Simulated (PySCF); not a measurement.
Geometries of 6 isomers of C7H7FO, from PBE0-D3(BJ)/def2-SVP geometry optimisation, gas phase (PySCF). One conformer each, no zero-point energy, no frequencies.

**Question.** Which isomer lies lowest at this level?
A.
```xyz
16
angstrom
O     -2.721   -0.693    0.627
C     -2.054   -0.062   -0.429
C     -0.557    0.008   -0.244
C      0.107   -0.983    0.486
C      1.489   -0.950    0.649
C      2.209    0.087    0.068
F      3.532    0.129    0.220
C      1.579    1.087   -0.663
C      0.195    1.042   -0.809
H     -2.529   -0.200    1.432
H     -2.286   -0.656   -1.330
H     -2.444    0.957   -0.623
H     -0.481   -1.788    0.936
H      2.019   -1.717    1.218
H      2.177    1.890   -1.097
H     -0.309    1.832   -1.373
```
B.
```xyz
16
angstrom
C      2.293   -0.156   -0.406
O      1.225    0.697   -0.106
C     -0.026    0.241   -0.284
C     -0.371   -1.027   -0.757
C     -1.715   -1.388   -0.897
C     -2.727   -0.494   -0.570
C     -2.393    0.778   -0.098
C     -1.064    1.134    0.039
F     -0.738    2.343    0.486
H      3.212    0.402   -0.186
H      2.275   -1.071    0.212
H      2.299   -0.448   -1.472
H      0.408   -1.743   -1.018
H     -1.962   -2.385   -1.269
H     -3.776   -0.776   -0.679
H     -3.156    1.512    0.170
```
C.
```xyz
16
angstrom
F      2.630   -0.959    0.521
C      2.221   -0.151   -0.502
O      1.320    0.792   -0.079
C      0.026    0.417    0.145
C     -0.361   -0.902    0.394
C     -1.711   -1.188    0.601
C     -2.667   -0.176    0.578
C     -2.265    1.141    0.346
C     -0.925    1.440    0.127
H      1.786   -0.797   -1.287
H      3.098    0.398   -0.877
H      0.387   -1.693    0.461
H     -2.011   -2.220    0.797
H     -3.720   -0.409    0.747
H     -3.005    1.945    0.330
H     -0.590    2.461   -0.064
```
D.
```xyz
16
angstrom
C      2.983    0.359    0.232
O      1.992   -0.444   -0.340
C      0.697   -0.151   -0.093
C     -0.253   -0.992   -0.690
C     -1.609   -0.774   -0.496
C     -2.022    0.292    0.300
F     -3.327    0.503    0.488
C     -1.099    1.134    0.899
C      0.266    0.915    0.704
H      2.942    0.341    1.336
H      2.910    1.408   -0.106
H      3.948   -0.050   -0.092
H      0.103   -1.818   -1.308
H     -2.359   -1.420   -0.955
H     -1.452    1.961    1.517
H      0.982    1.585    1.181
```
E.
```xyz
16
angstrom
O     -3.021    0.366    0.155
C     -1.679    0.243    0.067
C     -1.060   -0.896   -0.458
C      0.329   -0.971   -0.522
C      1.124    0.083   -0.067
C      2.623   -0.014   -0.139
F      3.227    1.109    0.360
C      0.498    1.218    0.452
C     -0.888    1.303    0.520
H     -3.437   -0.431   -0.191
H     -1.670   -1.731   -0.817
H      0.793   -1.872   -0.934
H      2.953   -0.150   -1.185
H      2.982   -0.885    0.440
H      1.114    2.046    0.807
H     -1.382    2.189    0.925
```
F.
```xyz
16
angstrom
F      2.574   -1.115   -1.050
C      2.108   -0.221   -0.127
C      0.656   -0.381    0.101
C     -0.223   -1.214   -0.456
C     -1.580   -0.779    0.131
C     -1.915    0.599   -0.480
C     -1.037    1.433    0.076
C     -0.201    0.534    1.010
O     -1.184   -0.389    1.438
H      2.669   -0.358    0.817
H      2.320    0.806   -0.485
H     -0.052   -1.980   -1.210
H     -2.382   -1.527    0.152
H     -2.668    0.794   -1.243
H     -0.877    2.496   -0.104
H      0.306    1.018    1.855
```

**Answer.** E. That is `Oc1ccc(CF)cc1`, 2.5 kcal/mol below the next.

| SMILES | atoms numbered as above | E (Eh) | relative (kcal/mol) | relative (kJ/mol) | dipole (D) |
| --- | --- | --- | --- | --- | --- |
| Oc1ccc(CF)cc1 | [OH:1][c:2]1[cH:3][cH:4][c:5]([CH2:6][F:7])[cH:8][cH:9]1 | -445.21073 | 0.0 | 0.0 | 2.87 |
| OCc1ccc(F)cc1 | [OH:1][CH2:2][c:3]1[cH:4][cH:5][c:6]([F:7])[cH:8][cH:9]1 | -445.20669 | 2.5 | 10.6 | 1.31 |
| FCOc1ccccc1 | [F:1][CH2:2][O:3][c:4]1[cH:5][cH:6][cH:7][cH:8][cH:9]1 | -445.20561 | 3.2 | 13.4 | 1.46 |
| COc1ccc(F)cc1 | [CH3:1][O:2][c:3]1[cH:4][cH:5][c:6]([F:7])[cH:8][cH:9]1 | -445.19899 | 7.4 | 30.8 | 2.33 |
| COc1ccccc1F | [CH3:1][O:2][c:3]1[cH:4][cH:5][cH:6][cH:7][c:8]1[F:9] | -445.19539 | 9.6 | 40.3 | 2.34 |
| FCC1=C[C@@H]2C=C[C@H]1O2 | [F:1][CH2:2][C:3]1=[CH:4][C@@H:5]2[CH:6]=[CH:7][C@H:8]1[O:9]2 | -445.11199 | 62.0 | 259.2 | 1.67 |

As drawn, the lowest has an aromatic ring and an O–H bond, which the highest lacks; the highest has a C=C bond outside aromatic rings, which the lowest lacks.

Run times: 6 timed runs behind this (PBE0-D3(BJ)/def2-SVP geometry optimisation; inputs of 16 atoms) took 47 s to 2.9 min of wall time each (median 1.7 min), on one thread of Arm Neoverse V1 or Arm Neoverse V2 (where recorded). Some hosts were shared with other jobs, which can slow a run.
